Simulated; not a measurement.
C2H5BO2, SMILES `BC(=O)CO` at its PBE0-D4/def2-TZVP geometry, where that method's forces vanish. Total charge 0; spin multiplicity 1.

```xyz
10

B     0.2566    1.0275   -0.5970
C    -1.0056    0.3493    0.1224
O    -2.1405    0.5996    0.4132
C    -0.2481   -0.9603    0.4116
O     0.9587   -0.5265   -0.3015
H     0.2435    1.1819   -1.7849
H     0.8930    1.8158    0.0530
H    -0.0436   -1.1390    1.4686
H    -0.6378   -1.8597   -0.0656
H     1.7237   -0.4886    0.2803
```

What forces (eV/Å) does PBE-D4/def2-TZVPP give on these atoms? (Estimate.)

Computed: 
```
B1  -0.026  0.013  0.031
C2   0.766  0.021 -0.265
O3  -1.137  0.283  0.271
C4  -0.164 -0.195  0.190
O5   0.184 -0.022 -0.565
H6   0.010  0.038 -0.138
H7   0.067  0.105  0.051
H8   0.036 -0.057  0.230
H9  -0.083 -0.215 -0.092
H10  0.348  0.028  0.286
```

Wall times of runs on this molecule (10 atoms): PBE-D4/def2-TZVPP single point, 3.6 s; PBE0-D4/def2-TZVP vibrational analysis, 3.2 min. They ran on 2 threads of Arm Neoverse V1. The hosts were shared with other jobs. The program was a development build.
